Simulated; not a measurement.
Reaction (formal exchange of groups at the Se–C bond): `NC#C[SeH]` + `[Cl][GeH]([Cl])[Cl]` → `[Cl][Ge]([Cl])([Cl])[SeH]` + `C#CN`

Calculated with an electronic-structure code (gas phase, PBE0-D4/def2-TZVP geometries, no zero-point term in ΔE). CCSD(T)/CBS is the MP2 limit (def2-TZVPP, def2-QZVPP) plus CCSD(T) − MP2 in def2-TZVPP, frozen cores. This one scheme is used for every species. Functionals use def2-TZVPP. B3LYP here is the variant with VWN-RPA as its local correlation; programs differ in this. For Ge, Se outer-core shells are correlated without core-valence functions, which leaves a few kJ/mol of doubt a bond. Scalar relativity is left out up to krypton. One conformer a species, not always the lowest.

```csv
level,ΔE (eV)
revPBE-D4,-0.91
PBE0-D4,-0.93
PBE,-0.85
B3LYP,-0.88
RPA@PBE/def2-TZVPP,-0.90
MP2/def2-SVP,-0.94
HF/def2-TZVPP,-0.92
SCS-MP2/def2-TZVPP,-0.95
```

Question: What does CCSD(T)/CBS give? (An estimate is asked.)

Answer: the program gave: -1.01 eV. The listed levels differ from it by 0.10, 0.08, 0.16, 0.13, 0.11, 0.07, 0.09, 0.06 eV.

Largest T1 diagnostic among the species: 0.012.

From BLYP to BHLYP (50 % exact exchange), in def2-TZVPP and without D4, ΔE moves by −0.05 eV. The D4 term adds −0.09 eV with B3LYP and −0.05 eV with PBE0; it sums over pairs of atoms, weighted by their polarisabilities, and B3LYP, whose exchange is more repulsive, gets the larger term. At CCSD(T), def2-SVP lies +0.11 eV from the extrapolated value and def2-TZVPP +0.06 eV.

CCSD(T)/CBS has its own doubt, a few kJ/mol and more with outer-core shells, so smaller differences from it don't rank the levels.

Wall times of runs on species here (5 to 7 atoms): revPBE-D4/def2-TZVPP single point (4 runs), 0.5 to 3.3 s each on 2 to 4 threads; CCSD(T)/def2-SVP single point (4 runs), 0.4 to 7.5 s each on 2 to 4 threads; PBE0-D4/def2-TZVP relaxation (4 runs), 4.1 to 28 s each on 2 to 4 threads; CCSD(T)/def2-QZVPP single point, 2.9 min on 2 threads. They ran on AMD EPYC 7B13 or Arm Neoverse V2 (where recorded). Some hosts were shared with other jobs. The program was a development build.
